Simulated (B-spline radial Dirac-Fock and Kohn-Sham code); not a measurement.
## The L2-M23M23 Auger spectrum of Bk³⁺

System: the Bk³⁺ ion, configuration [Rn] 5f7 7s1 (an excited configuration).

Method: Dirac-Fock ΔSCF + Breit + QED. Computed with an atomic code on a B-spline grid. The two-hole levels come from diagonalising the Coulomb interaction among the jj configurations; intensities are independent-particle Coulomb rates. Kinetic energies are from the vacuum level. The model has no electron correlation. Open outer shells are spectators and are not coupled to the holes.

```
kinetic energy (eV)  J  leading jj holes (weight)  leading LS term (weight)
            11912.5  0                M2M2 (1.00)                ³P0 (0.66)
            13090.1  2                M2M3 (1.00)                ¹D2 (0.67)
            13103.1  1                M2M3 (1.00)                ³P1 (1.00)
            14240.2  0                M3M3 (1.00)                ¹S0 (0.66)
            14266.4  2                M3M3 (1.00)                ³P2 (0.67)
```

The intensity is shared as follows: 13090.1 eV 47.5 %, 11912.5 eV 29.5 %, 13103.1 eV 22.0 %, 14240.2 eV 0.6 %, 14266.4 eV 0.4 %.

The strongest line, by its leading LS label ¹D2, lies at 13090.1 eV. The mean weight of the leading component is 1.00 in jj and 0.73 in LS coupling, so jj labels describe these levels better.
